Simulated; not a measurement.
```yaml
crystal:
  periodic: [false, false, false]
  atoms:
    - {symbol: Ga, position_ang: [1.513879, 1.832087, -0.033196]}
    - {symbol: Cl, position_ang: [2.997954, 0.257287, 0.088629]}
    - {symbol: Cl, position_ang: [2.083506, 3.765672, 0.725282]}
    - {symbol: Sb, position_ang: [-0.240560, 1.579271, -1.957428]}
    - {symbol: Ga, position_ang: [-1.947820, -0.576939, -1.534019]}
    - {symbol: Cl, position_ang: [-2.813177, 0.345786, 0.262163]}
    - {symbol: Cl, position_ang: [-3.252552, -0.615429, -3.271378]}
    - {symbol: Sb, position_ang: [-0.333880, -2.617431, -1.073768]}
    - {symbol: Ga, position_ang: [0.434441, -1.865122, 2.089773]}
    - {symbol: Cl, position_ang: [2.232562, -3.066865, 2.132475]}
    - {symbol: Cl, position_ang: [-1.389568, -2.993118, 2.453693]}
    - {symbol: Sb, position_ang: [0.537334, 0.635863, 2.951432]}
    - {symbol: H, position_ang: [-0.895728, 3.144276, -2.016287]}
    - {symbol: H, position_ang: [0.804948, 1.722175, -3.292307]}
    - {symbol: H, position_ang: [0.275688, -1.567516, 0.235901]}
    - {symbol: H, position_ang: [0.846269, -1.880843, -2.095763]}
    - {symbol: H, position_ang: [-1.176689, 0.680973, 3.056893]}
    - {symbol: H, position_ang: [0.323385, 1.219863, 1.277886]}
basis:
  gaussian: {orbitals: def2-TZVP, initial_orbitals: start.molden}
hamiltonian: {xc: pbe0, dispersion: d4}
scf: {omitted_lower_state_checks: [starts]}
output: {orbitals: {seedname: orbitals}}
```

The file start.molden holds the orbitals of an earlier run on this structure, at another level or in another basis.

```sh
$ dft run in.yaml --threads 4 --pin off --events-out ev --progress --plain --max-ram 6963MiB
```

(1) Does this run fit into the memory that it is given?

Results:

(1) No. It has 552 basis functions, and the program plans for 10 GiB where 7 GiB are given.

Timing: the PBE0-D4/def2-TZVP single point behind this (18 atoms in its input) lasted 20 s of wall time on 4 threads of Arm Neoverse V1. The host was shared, and the program was a development build.
